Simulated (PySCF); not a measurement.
Working with the constants of AtSe

UHF-CCSD(T) constants of AtSe, ²Π (doublet), unpaired electrons π ↑ (basis At def2-TZVPP with ECP60, Se def2-TZVPP; scalar-relativistic core potentials; PySCF 2.14; masses 209.9871 and 79.9165 u):

```
ωe              : 237.0 cm⁻¹
ωexe            : 0.336 cm⁻¹
Be              : 0.044621 cm⁻¹
αe              : 0.000113 cm⁻¹
D (centrifugal) : 6.33e-09 cm⁻¹
De to At + Se   : 1.91 eV
```

Problem. Give the vibrational terms G(v) and spacings up to v = 3.

Solution. G(v) = ωe(v+½) − ωexe(v+½)².

```tsv
v	G(v) (cm⁻¹)	G(v) − G(v−1)	Bv (cm⁻¹)
0	118		0.04456
1	355	236	0.04445
2	590	236	0.04434
3	825	235	0.04423
```

Correlated steps freeze 13 core orbitals. Spin–orbit coupling is left out, which matters for elements this heavy, above all for dissociation energies. The state is the lowest determinant that a PBE0 search found; another state may lie lower at other levels.
